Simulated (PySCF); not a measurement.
Ligands exchanged one at a time, Ge OCH3-SH. Isolated molecules, 0 K electronic values unless said otherwise. One relaxed conformer stands for each flexible species; it need not be the lowest. Strings in code marks are SMILES.

The HOMO–LUMO gap from two functionals at the same geometries (PBE0-D4/def2-SVP), both in PySCF: PBE-D3(BJ)/def2-TZVP and PBE0-D4/def2-TZVP. 

```csv
species,PBE-D3(BJ)/def2-TZVP (eV)
0 of 4 OCH3 replaced by SH (`C[O][Ge]([O]C)([O]C)[O]C`),5.61
1 of 4 OCH3 replaced by SH (`C[O][Ge]([O]C)([SH])[O]C`),5.29
2 of 4 OCH3 replaced by SH,4.92
3 of 4 OCH3 replaced by SH (`C[O][Ge]([SH])([SH])[SH]`),4.31
4 of 4 OCH3 replaced by SH (`[SH][Ge]([SH])([SH])[SH]`),4.09
```

What does PBE0-D4/def2-TZVP give for each?


- 0 of 4 OCH3 replaced by SH (`C[O][Ge]([O]C)([O]C)[O]C`): 8.32
- 1 of 4 OCH3 replaced by SH (`C[O][Ge]([O]C)([SH])[O]C`): 7.70
- 2 of 4 OCH3 replaced by SH: 7.23
- 3 of 4 OCH3 replaced by SH (`C[O][Ge]([SH])([SH])[SH]`): 6.49
- 4 of 4 OCH3 replaced by SH (`[SH][Ge]([SH])([SH])[SH]`): 6.25
Over these rows, drawn at random from the members with no instability flagged (it was tested for open shells, ions and some series alone), PBE minus PBE0-D4: mean -2.35 eV, from -2.70 eV to -2.16 eV.
